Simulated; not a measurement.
`[ZnH][S][SiH2][TeH]` + CH₃OH → `C[O][ZnH]` + `S[SiH2][TeH]` at 400 K and 1 bar (ligand exchange at a Zn–S bond).

Program: an electronic-structure code. Geometries: PBE0-D4/def2-TZVP. ΔE: electronic, gas phase. CCSD(T)/CBS adds triple-zeta CCSD(T) − MP2 to the extrapolated MP2 energy (def2 sets, frozen cores). This one scheme is used for every species. Elements past krypton have def2 core potentials. For Te outer-core shells are correlated without core-valence functions, which leaves a few kJ/mol of doubt a bond. Scalar relativity is left out up to krypton. One conformer a species, not always the lowest. Close contacts that the SMILES don't draw, and that count in the energies: Te···Zn 3.02 Å in `[ZnH][S][SiH2][TeH]`.

```csv
species,CCSD(T)/CBS energy (Eh),H − E (kJ/mol),S (J/(mol·K))
`[ZnH][S][SiH2][TeH]`,-2735.44216,122.1,423.6
CH₃OH,-115.61712,151.2,252.6
`C[O][ZnH]`,-1893.99751,147.6,321.6
`S[SiH2][TeH]`,-957.02579,117.1,371.9
```

H − E and S are ideal-gas, rigid-rotor, harmonic terms from PBE0-D4/def2-TZVP, for one conformer and one mirror image of each species. 1 Eh = 2625.50 kJ/mol, R = 8.31446 J/(mol·K).

Task: By hand: ΔE, ΔH, ΔS and ΔG.

Result: ΔE = (-1893.99751) + (-957.02579) − (-2735.44216) − (-115.61712) = 0.03598 Eh = 94.5 kJ/mol. Δ(H − E) = 147.6 + 117.1 − 122.1 − 151.2 = -8.6, so ΔH = 85.9 kJ/mol. ΔS = 321.6 + 371.9 − 423.6 − 252.6 = 17.3 J/(mol·K). ΔG = 85.9 − 400 × (17.3)/1000 = 79.0 kJ/mol.

Task: By hand: the equilibrium constant, and the temperature at which ΔG would vanish if ΔH and ΔS stayed fixed.

Result: log₁₀ K = −ΔG/(RT ln 10) = -10.3. ΔG = 0 at ΔH/ΔS = 4965 K, far beyond where these terms or the molecules hold.

ΔH outweighs TΔS. A doubt of 5 kJ/mol in ΔE shifts log₁₀ K by 0.7 here. Other conformers and mirror images would add mixing entropy, several J/(mol·K) or more a flexible species. Modes under 60 cm⁻¹, often nearly free rotors, make the harmonic entropy too high. These are equilibria of isolated gas molecules and say nothing of rates. Largest T1 diagnostic: 0.017 (customary marks: 0.02 for closed shells, 0.045 for open ones).

Wall times of runs on species here (6 to 8 atoms): PBE0-D4/def2-TZVP relaxation (4 runs), 6 to 58 s each; PBE0-D4/def2-TZVP vibrational analysis (4 runs), 29 s to 2.1 min each. They ran on 2 to 4 threads of various AMD EPYC, Arm Neoverse and Intel Xeon processors (where recorded). Some hosts were shared, and the program was a development build.
